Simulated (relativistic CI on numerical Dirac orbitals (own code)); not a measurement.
**Radial parameters of Cm⁴⁸⁺**

Calculated at this level of theory: Dirac-Coulomb-Breit CI, orbitals from a KLI potential per configuration, model QED, unscaled Slater integrals (own radial code, finite nucleus).

Slater integrals F^k, G^k are unscaled and averaged over j, outside the closed core [Ar] 3d10; ζ comes from projecting the Hamiltonian with its Breit term on Σ l·s of the shell.

- 4s2 4p6 4d10 4f2: F^2(4f,4f) = 380390, F^4(4f,4f) = 249770, F^6(4f,4f) = 183270, ζ(4f) = 44172 cm⁻¹; <r>(4f) = 0.2804, <r^2>(4f) = 0.08916 (bohr units).
- 4s2 4p6 4d9 4f3: ζ(4d) = 211110, F^2(4f,4f) = 379830, F^4(4f,4f) = 249380, F^6(4f,4f) = 182980, F^2(4d,4f) = 332390, F^4(4d,4f) = 215590, G^1(4d,4f) = 331650, G^3(4d,4f) = 231420, G^5(4d,4f) = 170850, ζ(4f) = 43877 cm⁻¹; <r>(4d) = 0.3031, <r^2>(4d) = 0.1052, <r>(4f) = 0.2808, <r^2>(4f) = 0.08939 (bohr units).
- 4s2 4p5 4d10 4f3: ζ(4p) = 1.8386e+06, F^2(4f,4f) = 379800, F^4(4f,4f) = 249360, F^6(4f,4f) = 182960, F^2(4p,4f) = 338400, G^2(4p,4f) = 264400, G^4(4p,4f) = 194970, ζ(4f) = 43755 cm⁻¹; <r>(4p) = 0.2996, <r^2>(4p) = 0.1021, <r>(4f) = 0.2808, <r^2>(4f) = 0.0894 (bohr units).

Averages of the first 10 configurations, taken without configuration mixing, which lowers the lowest level and can move excited configurations by several eV; other configurations of the list can lie among them:

```csv
Configuration,Parity,States,Average energy above the lowest level (eV)
4s2 4p6 4d10 4f2,even,91,26.5
4s2 4p6 4d9 4f3,odd,3640,387.7
4s2 4p5 4d10 4f3,even,2184,824.4
4s2 4p6 4d10 4f 5s,odd,28,511.1
4s2 4p6 4d10 4f 5p,even,84,683.6
4s 4p6 4d10 4f3,odd,728,1233.4
4s2 4p6 4d10 5s2,even,1,1012.9
4s2 4p6 4d9 4f2 5s,even,1820,868.1
4s2 4p6 4d10 4f 5d,odd,140,870.1
4s2 4p6 4d10 5s 5p,odd,12,1181.1
```

The run behind this took 1.6 s (wall time) on one thread (processor not recorded).
